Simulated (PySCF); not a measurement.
**Spin–orbit doublets of 2p levels**

Species: Cu(py)(OMe), C6H8CuNO (singlet state).
Z-matrix (Å and degrees, PBE0-D3(BJ)/def2-SVP geometry), rows numbered from 1:
```
Cu
N   1  1.8876
C   2  1.3437  1  120.76
C   3  1.3886  2  122.51  1   179.42
C   4  1.3929  3  118.99  2    -0.04
C   5  1.3930  4  118.53  3     0.06
C   2  1.3443  1  120.75  3   179.43
H   3  1.0924  2  116.32  1    -0.53
H   4  1.0914  3  119.60  2  -179.94
H   5  1.0923  4  120.74  3  -179.94
H   6  1.0913  5  121.39  4   179.96
H   7  1.0923  2  116.37  1     0.68
O   1  1.7807  2  175.90  3  -170.06
C  13  1.3701  1  125.36  3    13.68
H  14  1.1174 13  114.70  1   -61.03
H  14  1.1134 13  110.83  1   179.98
H  14  1.1174 13  114.64  1    61.05
```

Computed with PySCF 2.14.0, delta-SCF UKS SCAN, pcX-2 on the ionised atom (unc-x2c-TZVPall on a metal), pcseg-1 elsewhere, spin-free X2C. Vertical ΔSCF values, vacuum level as zero. Spin–orbit coupling isn't in the SCF: each 2p doublet comes from a relaxed spin-free hole plus a matrix of the shell (mean-field spin–orbit coupling and the ground-state 2p splitting), with 2p3/2 averaged over its two sublevels. The splitting includes the ligand field, and 2p3/2 is the mean of two sublevels.

Q: Give the 2p3/2 and 2p1/2 binding energies and the splitting.

A: 
```
atom               environment  2p3/2 (eV)  2p1/2 (eV)  splitting (eV)  mean of the shell (eV)
 Cu1  copper bonded to N and O      937.37      958.03           20.66                  944.26
```

Q: And the 1s levels of the other atoms?

A: C14 (carbon bonded to O and 3 H) 290.54 eV; O13 (oxygen bonded to C and Cu) 535.09 eV.

The list is incomplete; no value stands for C 1s of C3, C4, C5, C6, C7 (hole states with ⟨S²⟩ of 1 or more are left out). No level of nitrogen is listed. Satellites of the metal's 2p lines aren't described. Isolated species at its PBE0-D3(BJ)/def2-SVP geometry, gas phase. Metal 2p energies of this one-determinant scheme are less reliable than its 1s energies.

The PySCF run behind this (17 atoms in its input) needed 75 s on 2 threads of Intel Xeon 6975P-C, with a peak memory of 1 GiB. The host was shared, so the time is rough.
